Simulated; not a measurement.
Computed with an electronic-structure code on PBE0-D4/def2-TZVP structures; ΔE is electronic, products minus reactants. CCSD(T)/CBS is the MP2 limit (def2-TZVPP, def2-QZVPP) plus CCSD(T) − MP2 in def2-TZVPP, frozen cores. This one scheme is used for every species. DFT in def2-TZVPP. B3LYP here is the variant with VWN-RPA as its local correlation; programs differ in this. One conformer a species, not always the lowest.

Consider the ligand exchange at the Si–C bond: `BC[SiH2]F` + `OC(O)F` → `OC(F)O[SiH2]F` + `BC`.

CCSD(T)/CBS gives -21.7 kcal/mol.

Problem. Another level gave -21.5 kcal/mol. Which?
A. r2SCAN/def2-TZVPP
B. B3LYP/def2-TZVPP
C. HF/def2-TZVPP
D. PBE0-D4/def2-TZVPP

Solution. A. r2SCAN -21.5, PBE0-D4 -19.7, B3LYP -22.7, HF/def2-TZVPP -25.8 kcal/mol.

Largest T1 diagnostic among the species: 0.012.

In def2-TZVPP, CCSD(T) changes the Hartree–Fock value by +4.1 kcal/mol (the triples alone add +0.5 kcal/mol) and MP2 changes it by +3.9 kcal/mol.

CCSD(T)/CBS has its own doubt, a few kJ/mol and more with outer-core shells, so smaller differences from it don't rank the levels.

Wall times of runs on species here (7 to 10 atoms): PBE0-D4/def2-TZVPP single point (4 runs), 1.3 to 3 s each; CCSD(T)/def2-TZVPP single point (4 runs), 7 s to 2.6 min each. They ran on 2 to 4 threads of various Arm Neoverse and Intel Xeon processors (where recorded). Some hosts were shared, and the program was a development build.
